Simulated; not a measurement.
`[BH2][Zn][NH2]` + H₂O → `[BH2][Zn][OH]` + NH₃ at 298.15 K and 1 bar (formal hydrolysis of a Zn–N bond).

Calculated with an electronic-structure code (gas phase, PBE0-D4/def2-TZVP geometries, no zero-point term in ΔE). CBS: MP2 limit from def2 TZ/QZ plus the TZ coupled-cluster correction, frozen cores. This one scheme is used for every species. Scalar relativity is left out up to krypton. One conformer a species, not always the lowest.

| species | CCSD(T)/CBS energy (Eh) | H − E (kJ/mol) | S (J/(mol·K)) |
| --- | --- | --- | --- |
| `[BH2][Zn][NH2]` | -1860.24610 | 132.5 | 312.9 |
| H₂O | -76.37941 | 66.4 | 188.7 |
| `[BH2][Zn][OH]` | -1880.12839 | 100.8 | 301.5 |
| NH₃ | -56.50880 | 100.5 | 192.4 |

H − E and S are ideal-gas, rigid-rotor, harmonic terms from PBE0-D4/def2-TZVP, for one conformer and one mirror image of each species. 1 Eh = 2625.50 kJ/mol, R = 8.31446 J/(mol·K).

**Question.** By hand: ΔE, ΔH, ΔS and ΔG.

**Answer.** ΔE = (-1880.12839) + (-56.50880) − (-1860.24610) − (-76.37941) = -0.01168 Eh = -30.7 kJ/mol. Δ(H − E) = 100.8 + 100.5 − 132.5 − 66.4 = 2.4, so ΔH = -28.3 kJ/mol. ΔS = 301.5 + 192.4 − 312.9 − 188.7 = -7.7 J/(mol·K). ΔG = -28.3 − 298.15 × (-7.7)/1000 = -26.0 kJ/mol.

**Question.** By hand: the equilibrium constant, and the temperature at which ΔG would vanish if ΔH and ΔS stayed fixed.

**Answer.** log₁₀ K = −ΔG/(RT ln 10) = 4.6. ΔG = 0 at ΔH/ΔS = 3675 K, far beyond where these terms or the molecules hold.

The number of gas molecules stays the same, so ΔS is small and ΔH decides. A doubt of 5 kJ/mol in ΔE shifts log₁₀ K by 0.9 here. Other conformers and mirror images would add mixing entropy, several J/(mol·K) or more a flexible species. These are equilibria of isolated gas molecules and say nothing of rates. Largest T1 diagnostic: 0.017 (customary marks: 0.02 for closed shells, 0.045 for open ones).

Wall-clock times of runs on species here (3 to 7 atoms): PBE0-D4/def2-TZVP relaxation (4 runs), 0.8 to 36 s each; PBE0-D4/def2-TZVP vibrational analysis (4 runs), 0.8 to 79 s each. They ran on 2 threads of AMD EPYC 7R13 or Arm Neoverse V1 (where recorded). Some hosts were shared with other jobs. The program was a development build.
